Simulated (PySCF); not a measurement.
# Radial density of At (astatine, neutral)

MN15, [Xe] 4f14 5d10 6s1 6p5 7s1, high-spin 4P determinant (an excited configuration). All numbers are calculated (PySCF 2.14, the spin-free X2C one-electron Hamiltonian (Gaussian nucleus), in aug-cc-pwCVTZ-DK3).

```tsv
r (bohr)	4πr²ρ (e/bohr)	4πr²(ρα − ρβ)
0.0145	111.5	0.0076
0.0244	112.1	0.0199
0.0411	159.3	0.0387
0.0691	135.8	-0.0085
0.116	148.6	0.0725
0.196	103.4	0.0034
0.329	105.4	0.1066
0.553	44.87	0.2195
0.931	24.89	-0.0314
1.57	7.332	1.2056
2.63	2.494	0.7214
4.43	0.5228	0.2856
7.45	0.07488	0.0730
12.5	4.172e-05	0.0000
```

Densities and radii are taken from the X2C orbitals without a picture-change correction, which distorts them close to the nucleus.

Spin-orbit coupling, absent here, splits the open shell strongly. The outer electron is Rydberg-like, and this basis confines it to a smaller radius and binds it less than a complete one would.

**Question.** Where is the radial spin density 4πr²(ρα − ρβ) most negative, and why is it negative at all?

**Answer.** Around r = 0.931 bohr, down to -0.0314 e/bohr: exchange with the open shell polarises the paired shells in an unrestricted calculation.
